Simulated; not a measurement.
All-electron atom: Os2+ in [Kr] 4d10 4f14 5s1.5 5p6 5d6 6s0.5 (fractional occupations, a model configuration).

Method: Dirac Kohn-Sham, SOGGA, spin-unpolarised, spherical densities, point nucleus; open shells fill j = l - 1/2 first; computed with a radial shooting solver on a logarithmic mesh with Libxc functionals.

Energy parts (eV):
total: -470040.93
kinetic: 533687.78
electron-nucleus: -1176625.17
Hartree: 182001.99
exchange-correlation: -9105.53

Orbitals (lengths in bohr, moments of r in powers of bohr; <r^-3> diverges for s and p1/2; r(max) is where P^2 peaks; r(90%) holds 90 % of the orbital's charge):
1s1/2: occ. 2; eigenvalue (eV) -73764.23; r(max) 0.01102; <r^4> 5.124e-07; r(90%) 0.0323; small-component weight 8.26e-02
2s1/2: occ. 2; eigenvalue (eV) -12854.40; r(max) 0.06360; <r^4> 0.00007586; r(90%) 0.116; small-component weight 1.88e-02
2p1/2: occ. 2; eigenvalue (eV) -12307.43; r(max) 0.04711; <r^4> 0.00004546; r(90%) 0.102; small-component weight 1.89e-02
2p3/2: occ. 4; eigenvalue (eV) -10776.82; r(max) 0.05416; <r^4> 0.00006783; <r^-3> 17910; r(90%) 0.113; small-component weight 1.69e-02
3s1/2: occ. 2; eigenvalue (eV) -3006.637; r(max) 0.1791; <r^4> 0.002786; r(90%) 0.284; small-component weight 6.22e-03
3p1/2: occ. 2; eigenvalue (eV) -2762.188; r(max) 0.1674; <r^4> 0.002447; r(90%) 0.276; small-component weight 6.17e-03
3p3/2: occ. 4; eigenvalue (eV) -2428.431; r(max) 0.1819; <r^4> 0.003289; <r^-3> 4095; r(90%) 0.297; small-component weight 5.61e-03
3d3/2: occ. 4; eigenvalue (eV) -2019.238; r(max) 0.1421; <r^4> 0.002211; <r^-3> 711.2; r(90%) 0.270; small-component weight 5.50e-03
3d5/2: occ. 6; eigenvalue (eV) -1946.933; r(max) 0.1461; <r^4> 0.002419; <r^-3> 599.0; r(90%) 0.276; small-component weight 5.34e-03
4s1/2: occ. 2; eigenvalue (eV) -650.4037; r(max) 0.4053; <r^4> 0.06438; r(90%) 0.620; small-component weight 2.08e-03
4p1/2: occ. 2; eigenvalue (eV) -547.8928; r(max) 0.4044; <r^4> 0.06970; r(90%) 0.634; small-component weight 1.98e-03
4p3/2: occ. 4; eigenvalue (eV) -469.4167; r(max) 0.4346; <r^4> 0.09348; <r^-3> 964.0; r(90%) 0.682; small-component weight 1.77e-03
4d3/2: occ. 4; eigenvalue (eV) -301.2908; r(max) 0.4295; <r^4> 0.1166; <r^-3> 148.1; r(90%) 0.722; small-component weight 1.57e-03
4d5/2: occ. 6; eigenvalue (eV) -286.7531; r(max) 0.4390; <r^4> 0.1277; <r^-3> 122.0; r(90%) 0.739; small-component weight 1.51e-03
5s1/2: occ. 1.5; eigenvalue (eV) -111.1536; r(max) 0.9130; <r^4> 1.866; r(90%) 1.44; small-component weight 4.92e-04
5p1/2: occ. 2; eigenvalue (eV) -79.3715; r(max) 0.9720; <r^4> 2.763; r(90%) 1.59; small-component weight 4.14e-04
4f5/2: occ. 6; eigenvalue (eV) -73.8456; r(max) 0.4030; <r^4> 0.3065; <r^-3> 23.66; r(90%) 0.899; small-component weight 1.13e-03
4f7/2: occ. 8; eigenvalue (eV) -71.0326; r(max) 0.4078; <r^4> 0.3266; <r^-3> 22.53; r(90%) 0.913; small-component weight 1.10e-03
5p3/2: occ. 4; eigenvalue (eV) -66.9135; r(max) 1.053; <r^4> 3.913; <r^-3> 150.4; r(90%) 1.73; small-component weight 3.53e-04
5d3/2: occ. 4; eigenvalue (eV) -25.2011; r(max) 1.308; <r^4> 16.66; <r^-3> 12.80; r(90%) 2.49; small-component weight 1.90e-04
5d5/2: occ. 2; eigenvalue (eV) -23.9817; r(max) 1.346; <r^4> 18.96; <r^-3> 10.26; r(90%) 2.57; small-component weight 1.79e-04
6s1/2: occ. 0.5; eigenvalue (eV) -21.4106; r(max) 2.290; <r^4> 82.49; r(90%) 3.72; small-component weight 8.02e-05

The highest occupied level is 6s1/2 at -21.411 eV. Summed over all electrons, <r^2> = 44.18 bohr^2, which gives a Langevin (diamagnetic) susceptibility term of -35 x 10^-6 cm^3/mol. The density falls to 0.001 e/bohr^3 at r = 3.77 bohr.

Run time: the run behind this took 0.19 s (wall time) on one thread of Arm Neoverse V2. The host was shared with other jobs, which can slow a run.
